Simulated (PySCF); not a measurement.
# Computed vibrations of [Ra(NC)]+

[Ra(NC)]+ (singlet). PySCF 2.14.0, RKS PBE, Ra CRENBL with ECP78, N def2-SVP, C def2-SVP; non-relativistic Hamiltonian with scalar-relativistic core potentials where named; density fitting; no spin-orbit coupling. Central differences of gradients.

```xyz
3

Ra    0.0000    0.0000   -0.3118
N     0.0000    0.0000    2.1566
C     0.0000    0.0000    3.3565
```

Run from Python with OMP_NUM_THREADS=2. Where DIIS fails, smearing, a level shift and second-order steps follow.
It took 9.2 s on 2 threads of Intel(R) Xeon(R) Platinum 8375C CPU @ 2.90GHz (Ice Lake), on a shared host.

Q: What are the harmonic wavenumbers and infrared intensities?

A: Modes are labelled in C∞v; negative numbers are unstable modes, those under 60 cm⁻¹ near the noise; a finer grid moves soft modes by up to 10 cm⁻¹.
| cm⁻¹ | km/mol | symmetry |
| --- | --- | --- |
| 85 | 1.2 | π |
| 85 | 1.2 | π |
| 351 | 75.6 | σ+ |
| 2034 | 371.7 | σ+ |

Q: Is this a minimum?

A: Yes. Ideal gas at 298.15 K and 1 bar: S = 288.4 J/(mol K), Cp = 52.1 J/(mol K), H − H(0 K) = 13.6 kJ/mol (rigid rotor, harmonic modes, spin degeneracy alone).
